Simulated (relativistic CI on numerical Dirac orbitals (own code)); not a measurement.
What each ingredient does to the levels of Bk⁹²⁺

Base calculation: Dirac-Coulomb-Breit CI, separate exchange-only KLI orbitals for each configuration, model QED (radiative potential, 1s self-energy scaled to tabulated hydrogen-like ionisation energies), unscaled Slater integrals.

Configurations in the expansion (outside the closed core 1s2): 2s²2p, 2s2p², 2p³, 2s²3s, 2s²3p, 2p²3s, 2s²3d, 2p²3p, 2p²3d, 2s2p3s, 2s2p3p, 2s2p3d, 2s²4s, 2s²4p, 2s²4d, 2s²4f. Levels of other configurations are missing.

Variants: (1) one mean potential for all configurations. Shifts of the energy above 2s²2p ²P°1/2, in eV, for the lowest level and the first level of each name with at least 55 % of one term (blank where a level changes its place among those of its configuration and J or its character, or is not in the variant):

```csv
Level,Base,Δ(1)
2s²2p ²P°1/2,0.0,0.0
2s²2p ²P°3/2,5323.3,+0.2
2s2p² ⁴P3/2,5643.1,+0.4
2s2p² ²D5/2,5685.5,+0.4
2s2p² ²D3/2,5801.7,+0.4
2s2p² ²P1/2,5803.2,+0.4
2s2p² ⁴P5/2,10986.7,+0.4
2s2p² ²S1/2,11150.1,+0.4
2s2p² ²P3/2,11151.0,+0.4
2p³ ⁴S°3/2,11506.3,+1.0
2p³ ²D°5/2,11525.3,+1.0
2p³ ²P°1/2,11616.4,+1.0
2s²3s ²S1/2,20691.6,-1.2
2s²3p ²P°1/2,20832.6,-0.9
2s2p3s ⁴P°1/2,20994.4,-1.6
2s2p3s ⁴P°3/2,21028.2,-1.5
2s2p3s ²P°1/2,21083.4,-1.4
2s2p3p ⁴D1/2,21111.6,-1.3
2s²3p ²P°3/2,22405.8,-0.8
2s²3d ²D3/2,22480.4,-1.3
2s2p3d ⁴F°3/2,22768.3,-2.1
2s²3d ²D5/2,22854.8,-1.2
```

At this charge energies of transitions that change n are usually good to better than 1 %, and those within a shell (Δn = 0) to a few per cent.

Ionisation energy from the two ground configurations alone: base 36145.4 eV. The NIST ASD value (theoretical) is 36200 eV.

LS names give the leading component of a level, which can be under half, so a name can repeat, a term be missing and a line seem to break the LS rules.

Of two timed runs behind this, the shorter took 0.47 s of wall time and the longer 0.54 s, on one thread (processor not recorded).
